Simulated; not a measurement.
Task: Neutral francium, [Rn] 7s1. All-electron calculation, non-relativistic Kohn-Sham, r2SCAN, spin-polarised, spherical densities, point nucleus; meta-GGA in the generalised Kohn-Sham scheme. Program: a radial shooting solver on a logarithmic mesh with Libxc functionals. Every spin shell is full or empty, so the densities are truly spherical. Functionals are evaluated on that one density, not self-consistently. Rank these orbital-free kinetic functionals by their error against the exact value of the orbitals, and give that value: Thomas-Fermi, von Weizsacker, TF + vW, TF + vW/9, TF + vW/5, LC94, APBEK, revAPBEK, Perdew 92, Thakkar, LKT, PG1, Ernzerhof.

Result: Exact: 22475.5 hartree. From best to worst, with 100 (|E| - |E exact|)/|E exact| (equal figures are ties): LC94 +0.05, APBEK +0.07, revAPBEK +0.20, Ernzerhof -0.45, Perdew 92 -0.64, TF + vW/9 -0.65, Thakkar -0.78, TF + vW/5 +2.41, Thomas-Fermi -4.47, PG1 +12.03, LKT +15.44, TF + vW +29.95, von Weizsacker -65.58.

The calculation behind this needed 0.48 s of wall time on one thread (processor not recorded).
